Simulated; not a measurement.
Fe+, configuration [Ar] 3d5 4s1 4p1 (not the ground configuration). Calculated with a radial shooting solver on a logarithmic mesh with Libxc functionals: Dirac Kohn-Sham, RPBE, spin-unpolarised, spherical densities, finite nucleus; open shells are shared between the two j in proportion to 2j + 1; Fermi nuclear charge, rms radius 3.7377 fm.

Unscreened Slater integrals over Kohn-Sham orbitals (cm^-1). Large and small components are both included.

integral,value
"F0(4p3/2,4p3/2)",62752
"F2(4p3/2,4p3/2)",32988
"F0(4p3/2,4p1/2)",63027
"G2(4p3/2,4p1/2)",33119
"F0(4p3/2,4s1/2)",68898
"G1(4p3/2,4s1/2)",44644
"F0(4p3/2,3d5/2)",81008
"F2(4p3/2,3d5/2)",17424
"G1(4p3/2,3d5/2)",7182.9
"G3(4p3/2,3d5/2)",6011.2
"F0(4p1/2,4p1/2)",63307
"F0(4p1/2,4s1/2)",69284
"G1(4p1/2,4s1/2)",45188
"F0(4p1/2,3d5/2)",81674
"G3(4p1/2,3d5/2)",6168.0
"F0(4s1/2,4s1/2)",77714
"F0(4s1/2,3d5/2)",97839
"G2(4s1/2,3d5/2)",11548
"F0(3d5/2,3d5/2)",199080
"F2(3d5/2,3d5/2)",92148
"F4(3d5/2,3d5/2)",57345

Run time: the calculation behind this took 0.08 s on one thread (processor not recorded).
